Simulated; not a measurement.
Reactions of `C[SiH](Cl)CN`.

Computed with an electronic-structure code on PBE0-D4/def2-TZVP structures; ΔE is electronic, products minus reactants. CCSD(T)/CBS is the MP2 limit (def2-TZVPP, def2-QZVPP) plus CCSD(T) − MP2 in def2-TZVPP, frozen cores. This one scheme is used for every species. DFT in def2-TZVPP. B3LYP here is the variant with VWN-RPA as its local correlation; programs differ in this. Triplets are unrestricted, without spin–orbit coupling. Elements past krypton have def2 core potentials. For I outer-core shells are correlated without core-valence functions, which leaves a few kJ/mol of doubt a bond. Each species was taken in one conformer, which may not be the lowest. Close contacts that the SMILES don't draw, and that count in the energies: Cl···B 2.25 Å in `B[SiH2][SiH](C)Cl`.

```csv
reaction,B2PLYP (kJ/mol),r2SCAN-D4 (kJ/mol),PBE0-D4 (kJ/mol),B3LYP-D4 (kJ/mol)
`C[SiH](Cl)CN` + H₂ → `NC[SiH2]Cl` + CH₄,-25,-15,-18,-20
`C[SiH](Cl)CN` → `CNC[SiH2]Cl`,82,86,83,80
`C[SiH](Cl)CN` + HI → `NC[SiH](Cl)I` + CH₄,-84,-86,-87,-85
`C[SiH](Cl)CN` + `BN` → `BN[SiH](C)Cl` + CH₃NH₂,-59,-55,-52,-56
`C[SiH](Cl)CN` → `[CH2]` (triplet) + `C[SiH](N)Cl`,313,301,327,319
`C[SiH](Cl)CN` → `CCN` + `[SiH]Cl`,223,252,244,226
`C[SiH](Cl)CN` → `CN[SiH2]CCl`,118,125,124,116
`C[SiH](Cl)CN` + `B[SiH2]CS` → `B[SiH2][SiH](C)Cl` + `NCCS`,18,2,-6,13
`C[SiH](Cl)CN` + H₂ → `C[SiH2]Cl` + CH₃NH₂,-31,-20,-22,-23
`C[SiH](Cl)CN` + NH₃ → `C[SiH](N)CN` + HCl,57,59,59,56
```

Give the CCSD(T)/CBS values in the same order. (Best estimate.)

Computed: -17, 84, -87, -58, 324, 235, 121, 13, -22, 57 kJ/mol.

Largest T1 diagnostic: 0.013, for `[SiH]Cl`.

Wall times of runs on species here (2 to 15 atoms): PBE0-D4/def2-TZVPP single point (22 runs), 0.05 to 6 s each; MP2/def2-QZVPP single point (14 runs), 4.9 to 37 s each. They ran on 2 to 4 threads of various AMD EPYC, Arm Neoverse and Intel Xeon processors (where recorded). Some hosts were shared, so the times are rough. The program was a development build.
